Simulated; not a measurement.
A set of 12 reactions (isomerisation), with CCSD(T)/CBS values in kJ/mol:

```
                                            reaction      ΔE
   `[SiH3][SiH]1CO[SiH2]1` → `[SiH3][SiH]1OC[SiH2]1`     7.1
                `C=[C](C)[AlH2]` → `C/C=[CH]/[AlH2]`   -10.8
               `OC(O)(F)N[SiH3]` → `NC(O)(F)O[SiH3]`   -39.9
               `O[SiH]O[SiH3]`• → `O[SiH](O)[SiH2]`•    82.7
                      `OCN[SiH2]Br` → `NC[SiH](O)Br`  -100.0
                `BC[SiH2]N=C=C` → `BC1(C)[SiH2]C1=N`   126.6
   `[SiH3][SiH]1CO[SiH2]1` → `OC[SiH]1[SiH2][SiH2]1`   132.1
                          `CN=CC(C)=N` → `C#CN(C)CN`   146.4
`C[Si@H]1C[Si@@H]1[SiH3]` → `C[SiH2]C1[SiH2][SiH2]1`   -19.5
                         `CC1(C)C=C1F` → `FC1=CCCC1`  -217.6
                      `C[Se][SiH3]` → `[SiH3]C[SeH]`    62.1
                     `FC[SiH2]CBr` → `C[Si](C)(F)Br`  -435.9
```

Program: an electronic-structure code. Geometries: PBE0-D4/def2-TZVP. ΔE: electronic, gas phase. CCSD(T)/CBS is the MP2 limit (def2-TZVPP, def2-QZVPP) plus CCSD(T) − MP2 in def2-TZVPP, frozen cores. Functionals use def2-TZVPP. B3LYP here is the variant with VWN-RPA as its local correlation; programs differ in this. No spin–orbit coupling; open shells (•) take unrestricted orbitals. For Br, Se outer-core shells are correlated without core-valence functions, which leaves a few kJ/mol of doubt a bond. Scalar relativity is left out up to krypton. Each species was taken in one conformer, which may not be the lowest. Close contacts that the SMILES don't draw, and that count in the energies: H···Si 1.62 Å in `C[SiH2]C1[SiH2][SiH2]1`.

Problem. Give the mean, mean absolute and largest difference (level minus CCSD(T)/CBS, kJ/mol) for: r2SCAN-D4, PBE0-D4, ωB97X-V, B2PLYP, r2SCAN, B3LYP, HF/def2-TZVPP, MP2/def2-TZVPP, SCS-MP2/def2-TZVPP, CCSD/def2-TZVPP, MP2/def2-QZVPP, SCS-MP2/def2-QZVPP, HF/CBS(def2), MP2/CBS(def2). (Estimate.)

Solution. The calculation gave: 
```tsv
level	mean	mean absolute	largest
r2SCAN-D4	1.5	4.5	18.5
PBE0-D4	-0.4	7.1	17.3
ωB97X-V	2.6	3.0	12.9
B2PLYP	3.8	4.6	19.8
r2SCAN	1.6	4.6	18.9
B3LYP	5.7	6.8	26.4
HF/def2-TZVPP	8.6	18.3	83.0
MP2/def2-TZVPP	0.1	3.7	-9.5
SCS-MP2/def2-TZVPP	3.3	5.4	14.3
CCSD/def2-TZVPP	1.4	4.2	12.5
MP2/def2-QZVPP	-0.5	4.7	-15.0
SCS-MP2/def2-QZVPP	2.7	5.3	15.0
HF/CBS(def2)	8.9	19.0	83.7
MP2/CBS(def2)	-1.1	5.3	-18.1
```

The largest T1 diagnostic in the set is 0.014, for `O[SiH](O)[SiH2]`• (customary mark 0.045).

CCSD(T)/CBS is a level of theory with its own doubt, and the functionals carry their triple-zeta basis error, so these figures describe this set and don't rank the functionals.

Wall times of runs on species here (9 to 15 atoms): PBE0-D4/def2-TZVPP single point (23 runs), 1.9 to 7 s each on 2 to 4 threads, plus one NVIDIA H100 GPU for 2 of the runs; wB97X-V/def2-TZVPP single point (23 runs), 3.4 to 18 s each on 2 to 4 threads, plus one NVIDIA H100 GPU for 2 of the runs; PBE0-D4/def2-TZVP relaxation (23 runs), 13 s to 2.7 min each on 2 to 4 threads, plus one NVIDIA H100 GPU for 6 of the runs; CCSD(T)/def2-TZVPP single point (23 runs), 3.6 s to 19 min each on 2 to 4 threads, plus one NVIDIA H100 GPU for 7 of the runs. They ran on various AMD EPYC, Arm Neoverse and Intel Xeon processors (where recorded). Some hosts and some GPUs were shared, so the times are rough. The program was a development build.
